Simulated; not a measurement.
Program: an electronic-structure code.

input.yaml

```yaml
accuracy: low
crystal:
  lattice:
    - [7.15309, 0.0, 0.0]
    - [0.0, 7.15309, 0.0]
    - [0.0, 0.0, 7.15309]
  atoms:
    - { symbol: O, position: [0.37934652, 0.54738619, 0.22454652] }
    - { symbol: C, position: [0.38941352, 0.56025265, 0.0517129] }
    - { symbol: H, position: [0.44535065, 0.6854277, -0.00921752] }
    - { symbol: H, position: [0.3199092, 0.45604759, -0.04290396] }
    - { symbol: O, position: [0.97035743, 0.0832597, 0.66360674] }
    - { symbol: C, position: [0.848499, 0.13979633, 0.77712766] }
    - { symbol: H, position: [0.86253983, 0.11007626, 0.91524406] }
    - { symbol: H, position: [0.70852, 0.19078359, 0.72483042] }
    - { symbol: O, position: [0.35244519, 0.24422202, 0.77864527] }
    - { symbol: C, position: [0.25708275, 0.26604555, 0.63152225] }
    - { symbol: H, position: [0.19223692, 0.39799219, 0.60247997] }
    - { symbol: H, position: [0.2730388, 0.16537646, 0.51678573] }
    - { symbol: O, position: [0.81831634, 0.64139724, 0.23978391] }
    - { symbol: C, position: [0.82163893, 0.54687742, 0.09836339] }
    - { symbol: H, position: [0.8768949, 0.58418813, -0.03355372] }
    - { symbol: H, position: [0.72618079, 0.41145017, 0.08448476] }
    - { symbol: O, position: [0.48204335, -0.00857137, 0.30262262] }
    - { symbol: C, position: [0.53379736, 0.08321807, 0.1797208] }
    - { symbol: H, position: [0.49888872, 0.23131821, 0.14498619] }
    - { symbol: H, position: [0.62481929, 0.00013645, 0.07342109] }
    - { symbol: O, position: [0.77651219, 0.52877513, 0.69764132] }
    - { symbol: C, position: [0.69176006, 0.59361406, 0.56940302] }
    - { symbol: H, position: [0.70366374, 0.74815252, 0.53181022] }
    - { symbol: H, position: [0.60895165, 0.53753314, 0.4590846] }
basis:
  ecutwfc: 500.0
kpoints:
  mp_grid: { grid: [1, 1, 1] }
hamiltonian:
  xc: r2scan
scf:
  occupations: { method: fermi_dirac, width: 0.05 }
  lower_state_search: "off"
  max_iter: 53
md:
  timestep: 0.75
  n_steps: 25
  ensemble: nvt_nose_hoover
  temperature: 1500.0
  initial_velocities: maxwell_boltzmann
  seed: 570513
  nose_hoover: { tau: 5.0, chain_length: 1 }
  masses: [{ species: O, mass: 0.0 }]
```

Run as:

```bash
$ dft run input.yaml --threads 1 --pin off --max-ram 3072MiB --backend cpu --events-out ev --progress --plain --runs-dir out
```

Q: What does the program answer?

A: The input was rejected before any iteration.

```
Error: invalid value for `md.masses[].mass`: must be finite and > 0; got 0 u
```

Time and hardware: the r2SCAN dynamics run behind this (24 atoms in its input) lasted 0.02 s of wall time on one thread of Intel Xeon 6975P-C (Granite Rapids), with a peak memory of 0.053 GiB. The host was shared, and the program was a development build.
